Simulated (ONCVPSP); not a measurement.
**How hard is this As ONCV potential?**

- Element: arsenic (As)
- Generator: ONCVPSP 4.0.1
- Type: optimised norm-conserving Vanderbilt (ONCV)
- Functional: PBE
- Relativity: fully relativistic
- Frozen core: [Ne] 3s2
- Valence charge: 21
- Reference configuration: 3p6 3d10 4s2 4p2 (charge +1)
- Partial waves: 4s: rc 1.25 bohr, ncon 3, nbas 6, qcut 6.5 1/bohr, 2 projectors, debl 0.9 Ha; 3p+4p: rc 1.00 bohr, ncon 5, nbas 8, qcut 13.7 1/bohr, 3 projectors, debl 1 Ha; 3d: rc 1.25 bohr, ncon 3, nbas 7, qcut 12.6 1/bohr, 2 projectors, debl 3.9 Ha
- Local potential: polynomial inside 0.90 bohr (lpopt 5, dvloc0 6 Ha)
- Core correction: polynomial model core, fcfact 0.45

Open shells are filled in proportion to 2j + 1.

For each optimised wave give the share of its norm inside rc, the residual kinetic energy above qcut (Ha) and the cutoffs (Ha) for errors of 10, 1, 0.1 and 0.01 mHa per electron.

```tsv
wave	norm inside rc	residual KE	10 mHa	1 mHa	0.1 mHa	0.01 mHa
4s	0.159	5.6e-04	6.8	18.9	82.2	not reached
s projector 2	0.052	1.9e-04	6.5	9.7	52.2	102.1
3p j=3/2	0.924	6.9e-07	51.7	64.4	75.0	83.6
4p j=3/2	0.037	2.4e-07	37.9	52.5	65.0	75.1
p projector 3 j=3/2	0.025	3.0e-07	35.9	50.7	63.3	73.5
3p j=1/2	0.931	9.3e-07	53.6	66.6	77.4	85.9
4p j=1/2	0.038	1.8e-07	39.5	54.6	67.5	78.1
p projector 3 j=1/2	0.025	2.4e-07	37.2	52.5	65.7	76.3
3d j=5/2	0.932	6.3e-06	56.3	64.8	71.5	77.4
d projector 2 j=5/2	0.079	1.3e-05	53.9	64.7	72.7	83.5
3d j=3/2	0.934	6.4e-06	56.4	64.9	71.5	77.5
d projector 2 j=3/2	0.080	1.4e-05	54.1	64.8	72.8	83.8
```

The occupied waves need 67 Ha and 82 Ha for 1 and 0.1 mHa. Note: ghosts flagged at negative energy: s at -410.6 eV, p3/2 at -48.7 eV; GHOST(+) flags only above 600 eV. A true bound ghost makes a file unfit for plane-wave use. The potential misses its own reference levels by up to 0.4 eV. Its largest configuration-test error is +392 meV.

Run time: the ONCVPSP run behind this needed 12 s of wall time on one thread (processor not recorded).
